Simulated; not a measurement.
Cu(CO)(CN) (CuC₂NO). Total charge 0; singlet. Geometry PBE0-D4/def2-SVP, basis def2-TZVP.

```tsv
run	HOMO (eV)	LUMO (eV)
A	-7.38	-3.86
B	-11.36	-0.67
C	-7.11	-3.90
D	-7.17	-4.00
E	-10.82	-0.82
F	-7.42	-4.31
```

LC-ωPBE has ω = 0.4 bohr⁻¹.

Question: The runs used BLYP, LC-ωPBE, LDA (SPW92), PBE, r2SCAN, ωB97M-V. Estimate which is which.

Answer: A r2SCAN (0 % exact exchange); B LC-ωPBE (range-separated); C BLYP (0 % exact exchange); D PBE (0 % exact exchange); E ωB97M-V (range-separated); F LDA (SPW92) (0 % exact exchange). Exact exchange lowers occupied and raises empty levels; among semilocal functionals meta-GGAs tend to open the gap a little, and such runs are hard to tell apart. The gap grows from 3.11 eV (LDA (SPW92)) to 10.69 eV (LC-ωPBE).

Run times: 6 timed runs behind this (inputs of 5 atoms) took 0.65 to 3.9 s of wall time each (median 1.3 s), on 4 threads of AMD EPYC 7B13. The hosts were shared with other jobs. The program was a development build.
